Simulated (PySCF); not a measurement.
Species: C₅H₈O₂.
SMILES with atom numbers: `[CH2:1]=[CH:2][C:3](=[O:4])[O:5][CH2:6][CH3:7]` (hydrogens: H8, H9 on C1; H10 on C2; H11, H12 on C6; H13, H14, H15 on C7)

Level: wB97X-D/pcSseg-2 in PySCF, non-relativistic, on one gas-phase PBE0-D3(BJ)/def2-TZVP geometry that isn't relaxed in the solvent. The solvent is an IEF-PCM continuum (Bondi radii, 1.10 Å for H, scaled by 1.2). The model holds no explicit solvent molecules, cavitation or dispersion.

Gas phase at wB97X-D/pcSseg-2: HOMO -9.97 eV, LUMO 0.47 eV, dipole 1.77 D.

Problem. What does the continuum do to the energy, the frontier levels and the dipole at wB97X-D/pcSseg-2 in chloroform?

Solution. 
```csv
solvent,ε,E(solvent) − E(gas) (kJ/mol),polarisation term (kJ/mol),distortion of the solute (kJ/mol),HOMO (eV),LUMO (eV),dipole (D)
chloroform,4.711,-16.17,-17.85,1.68,-10.12,0.44,2.13
```

Polarisation term: ½ Σ q·V over the induced surface charges. Distortion: the rise of the solute's own energy as its density leaves the gas-phase optimum.

Problem. Which radius a makes the point-dipole formula ΔE = −[(ε − 1)/(2ε + 1)]·μ²/a³ give the value in chloroform, with the gas-phase dipole?

Solution. μ = 0.696 au and |ΔE| = 0.00616 Eh give a = 1.61 Å; the farthest nucleus lies 4.17 Å from the centroid of the nuclei, so such a sphere wouldn't even hold the nuclei. The formula assumes a rigid point dipole at the centre of a sphere.

Conformer computed: `[CH2:1]=[CH:2][C:3](=[O:4])[O:5][CH2:6][CH3:7]`: C1–C2–C3–O4 -1°, C2–C3–O5–C6 180°, C3–O5–C6–C7 178°.

The pairwise dispersion term of wB97X-D wasn't added to the energies; at a given geometry it leaves orbitals and properties as they are.

Time and hardware: of two timed runs behind this (wB97X-D/pcSseg-2 NMR shielding; inputs of 15 atoms), the shorter took 77 s of wall time and the longer 78 s, on one thread of Arm Neoverse V1. The hosts were shared with other jobs.
